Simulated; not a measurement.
Computed with an electronic-structure code on PBE0-D4/def2-TZVP structures; ΔE is electronic, products minus reactants. CBS: MP2 limit from def2 TZ/QZ plus the TZ coupled-cluster correction, frozen cores. This one scheme is used for every species. DFT in def2-TZVPP. B3LYP here is the variant with VWN-RPA as its local correlation; programs differ in this. HSE06 is defined as in plane-wave codes. Elements past krypton have def2 core potentials. For Te outer-core shells are correlated without core-valence functions, which leaves a few kJ/mol of doubt a bond. Scalar relativity is left out up to krypton.

Consider the formal exchange of groups at a Te–B bond: `B[TeH]` + `[CH3][ZnH]` → `[CH3][Zn][TeH]` + BH₃.

`B[TeH]`:

Z-matrix (Å, degrees):
```
B
Te 1 2.099
H 1 1.189 2 120.6
H 1 1.191 2 116.2 3 -180.0
H 2 1.659 1 96.2 3 -0.0
```

`[CH3][ZnH]`:

```xyz
6

C    -0.582    0.315    0.251
Zn    1.014   -0.549   -0.437
H    -0.345    0.957    1.103
H    -1.054    0.937   -0.515
H    -1.317   -0.423    0.582
H     2.284   -1.237   -0.984
```

`[CH3][Zn][TeH]`:

Cartesian coordinates in Å:
```
C -0.408 -0.332 -1.294
Zn 0.403 0.298 0.357
Te 1.445 1.108 2.471
H 0.281 -0.982 -1.836
H -1.317 -0.897 -1.075
H -0.673 0.510 -1.936
H 0.268 0.295 3.313
```

BH₃:

Cartesian coordinates in Å:
```
B 0.000 0.000 0.000
H -0.034 -1.051 -0.564
H -0.674 0.180 0.969
H 0.707 0.872 -0.405
```

```tsv
level	ΔE (kcal/mol)	difference from CCSD(T)/CBS
LDA (SPW92)	-3.5	8.0
PBE-D4	-6.2	5.3
revPBE-D4	-6.1	5.4
BLYP-D4	-7.9	3.6
PBE0-D4	-9.1	2.4
B3LYP-D4	-10.0	1.5
r2SCANh-D4	-9.1	2.4
r2SCAN0-D4	-10.4	1.1
HSE06-D4	-9.2	2.3
BHLYP-D4	-13.4	-1.9
CAM-B3LYP-D4	-10.3	1.2
ωB97X-V	-10.6	0.9
ωB97M-V	-10.4	1.1
B2PLYP	-10.3	1.2
PBE-QIDH	-10.6	0.9
PBE	-6.3	5.2
revPBE	-7.0	4.5
BLYP	-8.3	3.2
r2SCAN	-8.1	3.4
B3LYP	-10.2	1.3
r2SCANh	-9.0	2.5
r2SCAN0	-10.3	1.2
HSE06	-9.2	2.3
BHLYP	-13.2	-1.7
CAM-B3LYP	-10.2	1.3
RPA@PBE/def2-TZVPP	-6.5	5.0
HF/def2-SVP	-18.6	-7.1
MP2/def2-SVP	-12.1	-0.6
CCSD/def2-SVP	-12.0	-0.5
CCSD(T)/def2-SVP	-10.6	0.9
HF/def2-TZVPP	-18.1	-6.6
MP2/def2-TZVPP	-10.0	1.5
SCS-MP2/def2-TZVPP	-10.7	0.8
CCSD/def2-TZVPP	-10.1	1.4
CCSD(T)/def2-TZVPP	-8.7	2.8
HF/def2-QZVPP	-18.2	-6.7
MP2/def2-QZVPP	-11.7	-0.2
SCS-MP2/def2-QZVPP	-12.2	-0.7
MP2/CBS(def2)	-12.8	-1.3
CCSD/CBS(def2)	-12.9	-1.4
CCSD(T)/CBS	-11.5	0
```

Largest T1 diagnostic among the species: 0.015.

In def2-TZVPP, CCSD(T) changes the Hartree–Fock value by +9.4 kcal/mol (the triples alone add +1.4 kcal/mol) and MP2 by +8.1 kcal/mol. From r2SCAN to r2SCAN0 (25 % exact exchange), in def2-TZVPP and without D4, ΔE moves by −2.2 kcal/mol. At CCSD(T), def2-SVP lies +0.9 kcal/mol from the extrapolated value and def2-TZVPP +2.8 kcal/mol.

Wall-clock times of runs on species here (4 to 7 atoms): HSE06-D4/def2-TZVPP single point, 0.45 s on 2 threads; BLYP-D4/def2-TZVPP single point (4 runs), 0.55 to 1.3 s each on 2 to 4 threads; CAM-B3LYP-D4/def2-TZVPP single point (4 runs), 0.65 to 2.1 s each on 2 to 4 threads; r2SCANh-D4/def2-TZVPP single point (4 runs), 0.75 to 3.1 s each on 2 to 4 threads; PBE0-D4/def2-TZVP relaxation (4 runs), 2 to 11 s each on 2 to 4 threads; CCSD(T)/def2-QZVPP single point (2 runs), 4.6 s to 7.5 min each on 2 threads. They ran on Arm Neoverse V1 or Arm Neoverse V2 (where recorded). Some hosts were shared, so the times are rough. The program was a development build.
